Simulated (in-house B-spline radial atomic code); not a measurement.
# OEP/ALDAx excitations of Fr⁷⁺

Method: OEP/ALDAx. Computed with a B-spline radial code for spherical atoms: linear response of the closed shell [Xe] 4f14 5d10 6s2 with the adiabatic LDA exchange kernel on the exchange-only optimised effective potential; scalar-relativistic (spin-free one-electron X2C), finite nucleus, no spin-orbit coupling, no double excitations, S, P, D and F terms only; shells from n = 4 respond. Only terms of natural parity with L up to 3 were computed.

Spin-orbit coupling is strong here, so these LS terms don't match observed levels.

Command:
```bash
python run_td.py task.json out
```
Settings (radii: box in bohr, nucleus in fm):
```
Z                        87
electrons                80
configuration            [Xe] 4f14 5d10 6s2
hamiltonian              x2c
method                   oep
box_radius               12.81
rms_radius               5.6951
intervals                100
```

Run time, properties included: 7.7 s on 1 thread of Arm Neoverse N1 (shared host).

The lowest states, in the order of their Tamm-Dancoff energies; the method's threshold (minus the highest occupied level) is 106.16 eV. Labels give the largest channel, * marks a mixed state, and oscillator strengths are full-response dipole values. Semilocal kernels can invert the small singlet-triplet splittings of Rydberg terms. Energies in eV:

```json
{"state": "6s → 6p 3P", "full response": "18.781", "Tamm-Dancoff": "18.866", "oscillator strength": "-"}
{"state": "6s → 6p 1P", "full response": "23.001", "Tamm-Dancoff": "23.570", "oscillator strength": "1.75"}
{"state": "6s → 5f 3F", "full response": "37.49", "Tamm-Dancoff": "37.53", "oscillator strength": "-"}
{"state": "6s → 5f 1F", "full response": "39.10", "Tamm-Dancoff": "39.12", "oscillator strength": "-"}
{"state": "6s → 6d 3D", "full response": "42.42", "Tamm-Dancoff": "42.45", "oscillator strength": "-"}
{"state": "6s → 6d 1D", "full response": "43.81", "Tamm-Dancoff": "43.84", "oscillator strength": "-"}
{"state": "6s → 7s 3S", "full response": "48.59", "Tamm-Dancoff": "48.60", "oscillator strength": "-"}
{"state": "6s → 7s 1S", "full response": "49.71", "Tamm-Dancoff": "49.75", "oscillator strength": "-"}
{"state": "5d → 6p 3P", "full response": "?", "Tamm-Dancoff": "?", "oscillator strength": "-"}
{"state": "5d → 6p 3F", "full response": "?", "Tamm-Dancoff": "?", "oscillator strength": "-"}
{"state": "5d → 6p 1F", "full response": "56.88", "Tamm-Dancoff": "56.89", "oscillator strength": "-"}
{"state": "6s → 7p 3P", "full response": "57.09", "Tamm-Dancoff": "57.09", "oscillator strength": "-"}
{"state": "6s → 7p 1P", "full response": "57.38", "Tamm-Dancoff": "57.41", "oscillator strength": "0.468"}
{"state": "5d → 6p 1P", "full response": "58.22", "Tamm-Dancoff": "58.34", "oscillator strength": "0.799"}
{"state": "6s → 6f 3F", "full response": "64.83", "Tamm-Dancoff": "64.84", "oscillator strength": "-"}
{"state": "6s → 6f 1F", "full response": "65.01", "Tamm-Dancoff": "65.01", "oscillator strength": "-"}
```

(1) Where does 5d → 6p 3F lie?

(2) Where does 5d → 6p 3P lie?

(3) How large is the singlet-triplet splitting of 6s → 6p (P terms) in Tamm-Dancoff?

(4) What polarisabilities and dispersion coefficient does the method give?

Answers

(1) At 56.24 eV in full response, 56.26 eV in Tamm-Dancoff.

(2) At 55.91 eV in full response, 55.94 eV in Tamm-Dancoff.

(3) 4.7 eV, from the unrounded values.

(4) Dipole 3.911 bohr³, quadrupole 6.011 bohr⁵, C6 16.41 hartree·bohr⁶ for two such species.
